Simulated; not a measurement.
ClH5SiSn, SMILES `Cl[SiH2][SnH3]`. The species carries charge 0 and has multiplicity 1. Sn: def2 effective core potential.

Z-matrix (Å, degrees):
```
Si
Sn 1 2.563
Cl 1 2.065 2 109.3
H 1 1.484 2 111.7 3 -118.9
H 1 1.484 2 111.7 3 118.9
H 2 1.708 1 110.2 3 179.5
H 2 1.705 1 110.0 3 -60.6
H 2 1.705 1 110.0 3 59.6
```

Problem. What are the harmonic wavenumbers in cm⁻¹ at PBE0-D4/def2-TZVP (finite differences of forces, unscaled)? (Estimate.)

Solution. The calculation gave: 66, 95, 298, 311, 394, 503, 543, 661, 692, 726, 727, 809, 933, 1937, 1948, 1951, 2222, 2236.

Problem. Is this a minimum?

Solution. Yes, all 18 modes are real.

Problem. Give the ideal-gas thermochemistry at 298.15 K and 1 bar (rigid rotor, harmonic oscillator; point group Cs, symmetry number 1).

Solution. Zero-point energy 102.0 kJ/mol; H(298) − E = 121.6 kJ/mol; entropy 350.6 J/(mol·K), of which translation 174.1, rotation 116.4, vibration 60.1; G(298) − E = 17.1 kJ/mol. Modes under 100 cm⁻¹ are hindered rotations or soft bends, so the harmonic entropy is rough.

Problem. And at 400, 500, 600, 800 and 1000 K?

Solution. 
| T (K) | H − E (kJ/mol) | S (J/mol/K) | G − E (kJ/mol) |
| --- | --- | --- | --- |
| 400 | 132.4 | 381.8 | -20.3 |
| 500 | 144.4 | 408.4 | -59.8 |
| 600 | 157.3 | 431.9 | -101.9 |
| 800 | 185.5 | 472.4 | -192.4 |
| 1000 | 215.9 | 506.3 | -290.4 |

Wall times of runs on this molecule (8 atoms): PBE0-D4/def2-TZVP relaxation, 28 s; PBE0-D4/def2-TZVP vibrational analysis, 2.3 min. They ran on 2 threads of Arm Neoverse V1. The hosts were shared, so the times are rough. The program was a development build.
